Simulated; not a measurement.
Task: These are the eigenvalues of the occupied orbitals of an atom or ion with whole-number occupations (eV). Calculated with a radial shooting solver on a logarithmic mesh with Libxc functionals: Dirac Kohn-Sham, exchange-only PBE, spin-unpolarised, spherical densities, finite nucleus; Fermi nuclear charge, rms radius of each element as measured or else 0.836 A^(1/3) + 0.57 fm.

orbital  eigenvalue
1s1/2     -137119.5
2s1/2     -30386.79
2p1/2     -29606.46
2p3/2     -24567.59
3s1/2     -11307.45
3p1/2     -10972.93
3p3/2     -9704.303
3d3/2     -9216.763
3d5/2     -8958.455

Which element is it, and in what charge state? The configuration may be excited. Open shells, if any, fill j = l - 1/2 first.

Result: Z = 97, berkelium, charge +72: Bk72+ in [Ar] 3d7. The list shows which subshells hold electrons but not how many an open one holds; the 1s level, -5039.1 hartree, gives Z - s = 100.4 by -(Z - s)^2/2, which with screening and relativity narrows Z to a few neighbours, and the depths of the outer levels then fix element, charge and occupations together.

Run time: the run behind this took 0.06 s of wall time on one thread (processor not recorded).
